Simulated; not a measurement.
Task: Predict a relaxed structure of RuCp(cyclohexadienyl) (C₁₁H₁₂Ru), charge 0, singlet, at PBE-D4/def2-SVP.

Result: 
Cartesian coordinates in Å:
```
Ru -0.219 -0.128 -0.120
C -2.051 -1.068 -0.896
C -2.376 0.216 -0.325
C -2.047 0.173 1.081
C -1.513 -1.124 1.372
C -1.510 -1.895 0.153
H -2.220 -1.374 -1.936
H -2.833 1.063 -0.852
H -2.183 0.989 1.801
H -1.164 -1.469 2.353
H -1.185 -2.938 0.055
C 2.013 1.137 0.970
C 0.899 1.731 0.125
C 0.814 1.384 -1.263
C 1.293 0.090 -1.671
C 1.760 -0.810 -0.651
C 1.794 -0.342 0.702
H 1.823 1.354 2.040
H 3.041 1.515 0.733
H 0.401 2.658 0.451
H 0.286 2.021 -1.990
H 1.198 -0.242 -2.716
H 1.961 -1.862 -0.908
H 2.015 -1.078 1.493
```
The metal has 10 neighbours: C 2.20 Å, C 2.19 Å, C 2.21 Å, C 2.21 Å, C 2.21 Å, C 2.18 Å, C 2.16 Å, C 2.18 Å, C 2.16 Å, C 2.18 Å. This is one stationary point.

In the def2 sets Ru takes a core potential; there is no spin–orbit coupling. The relaxation made no stability test and no search for a lower SCF solution.

The PBE-D4/def2-SVP relaxation behind this (24 atoms in its input) needed 32 s of wall time on one NVIDIA H100 GPU, with 2 threads of AMD EPYC 7R13. The host and GPU were shared, so the time is rough. The program was a development build.
